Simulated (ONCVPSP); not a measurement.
Pseudopotential generation for tungsten (W): ONCV, PBE, fully relativistic.

```json
{
  "Element": "tungsten",
  "Generator": "ONCVPSP 4.0.1",
  "Type": "optimised norm-conserving Vanderbilt (ONCV)",
  "Functional": "PBE",
  "Relativity": "fully relativistic",
  "Frozen core": "[Kr] 4d10 4f14 5s2",
  "Valence charge": "12",
  "Reference configuration": "5p6 5d5 6s1",
  "Partial waves": "6s: rc 2.65 bohr, ncon 4, nbas 9, qcut 3 1/bohr, 1 projector; 5p: rc 1.20 bohr, ncon 3, nbas 5, qcut 5.6 1/bohr, 2 projectors, debl 3 Ha; 5d: rc 2.80 bohr, ncon 3, nbas 7, qcut 6.3 1/bohr, 2 projectors, debl 2.6 Ha",
  "Local potential": "polynomial inside 0.75 bohr (lpopt 5, dvloc0 0 Ha)",
  "Core correction": "none"
}
```

Open shells are filled in proportion to 2j + 1.

Does the generator finish with these settings?

No. ONCVPSP 4.0.1 stopped with "test_data: must have ncon+3 <= nbas <= ncon+5, l= 1": the input breaks a rule of the program on the basis size: nbas must lie between ncon + 3 and ncon + 5.

Timing: the ONCVPSP run behind this lasted 0.01 s of wall time on one thread (processor not recorded).
